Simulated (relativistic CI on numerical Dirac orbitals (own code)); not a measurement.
# Radial parameters of Ac XXII

Computed by Dirac-Coulomb-Breit CI, KLI orbitals optimised for each configuration, model QED, unscaled Slater integrals (own radial code, finite nucleus).

Slater integrals F^k, G^k are unscaled and averaged over j, outside the closed core [Kr] 4d10 4f14; ζ comes from projecting the Hamiltonian with its Breit term on Σ l·s of the shell.

- 5s²5p⁵5d: ζ(5p) = 273190, F^2(5p,5d) = 132970, G^1(5p,5d) = 165080, G^3(5p,5d) = 105450, ζ(5d) = 28153 cm⁻¹; <r>(5p) = 0.7396, <r^2>(5p) = 0.6114, <r>(5d) = 0.8201, <r^2>(5d) = 0.7545 (bohr units).
- 5s5p⁶5d: G^2(5s,5d) = 121480, ζ(5d) = 28133 cm⁻¹; <r>(5s) = 0.6792, <r^2>(5s) = 0.5139, <r>(5d) = 0.8199, <r^2>(5d) = 0.754 (bohr units).
- 5s²5p⁵5f: ζ(5p) = 274300, F^2(5p,5f) = 116330, G^2(5p,5f) = 103910, G^4(5p,5f) = 72216, ζ(5f) = 3976.9 cm⁻¹; <r>(5p) = 0.7391, <r^2>(5p) = 0.6107, <r>(5f) = 0.9289, <r^2>(5f) = 0.9768 (bohr units).

In this model ζ of a weakly bound d, f or g electron outside closed shells comes out too small, for d by up to a factor of two or three and at times with the wrong sign; that of an outer p electron is too small as well.

Averages of the first 10 configurations, taken without configuration mixing, which lowers the lowest level and can move excited configurations by several eV; other configurations of the list can lie among them:

```tsv
Configuration	Parity	States	Average energy above the lowest level (eV)
5s²5p⁶	even	1	0.1
5s²5p⁵5d	odd	60	114.3
5s5p⁶5d	even	20	215.0
5s²5p⁵5f	even	84	232.2
5s5p⁶5f	odd	28	333.4
5s²5p⁵5g	odd	108	327.7
5s²5p⁵6s	odd	12	223.2
5s5p⁶5g	even	36	429.2
5s²5p⁵6p	even	36	263.3
5p⁶5d²	even	45	433.0
```

Time and hardware: the run behind this took 2.4 s of wall time on one thread of Arm Neoverse N1. The host was shared with other jobs.
